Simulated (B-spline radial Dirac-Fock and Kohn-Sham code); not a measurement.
Calculated with a B-spline atomic structure program, using multi-electron Dirac-Fock with separately optimised hole states, Breit and Lamb-shift corrections added in first order. Correlation and solid-state effects are left out.

**Question.** An atom or ion in its tabulated ground configuration has these computed binding energies (the last is its least bound level). Which is it?

| level | binding energy (eV) |
| --- | --- |
| K | 4489.9 |
| L1 | 804.9 |
| L2,3 | 734.7 |

**Answer.** Ca¹²⁺: Z = 20 with 8 electrons, [He] 2s2 2p4. The hydrogen-like estimate √(E/Ry) = 18.2 for the K level lies 1.8 below Z; the outermost level, at 734.7 eV, points to the charge.

**Question.** An atom or ion in its tabulated ground configuration has these computed binding energies (the last is its least bound level). Which is it?

| level | binding energy (eV) |
| --- | --- |
| L2 | 22431.2 |
| M2 | 5722.8 |
| M5 | 3944.4 |
| N3 | 1294.0 |
| N4 | 1016.6 |
| O4 | 272.2 |
| O6,7 | 148.3 |

**Answer.** Pu¹⁰⁺: Z = 94 with 84 electrons, [Xe] 4f14 5d10 5f2 6s2 6p2.
